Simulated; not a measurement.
Someone proposes this structure and relaxes it. Al2F2, start arrangement: one intended bridge.

```xyz
4

Al    -0.1510     0.0000    -1.8996
Al    -0.1510     0.0000     0.5204
F     -1.0410     0.0000     2.0689
F      1.3429     0.0000    -0.6896
```
Charge 0, spin multiplicity 1.

### Question
Where does a relaxation with PBE0-D3(BJ)/def2-TZVP, restricted take it?

### Answer
After 19 energy evaluations the energy has fallen by 29.9 kcal/mol and it ends as a complex of AlF + AlF (closest contact Al2···F4 2.6 Å). Against the start: No longer counted as bonds: Al1–Al2 (2.42 → 3.32 Å), Al2–F4 (1.92 → 2.63 Å). The end point (Cs): minimum.

Final geometry:
```xyz
4

Al     0.4283     0.0000    -2.2093
Al    -1.1646     0.0000     0.7034
F     -0.3580     0.0000     2.1561
F      1.0942     0.0000    -0.6502
```

Another start of this set ends 12.5 kcal/mol lower at this level (planar, 4 bonds (2 Al with 2 neighbours, 2 F with 2 neighbours); D2h). Bonds are judged by distance (1.2 times the sum of covalent radii, 1.32 for bridging hydrogen, 1.5 where pieces are held stiffly; atoms across a flat four-ring of two O, N, S or halogen bridges, and doubly bridged s-block atoms, are not joined).
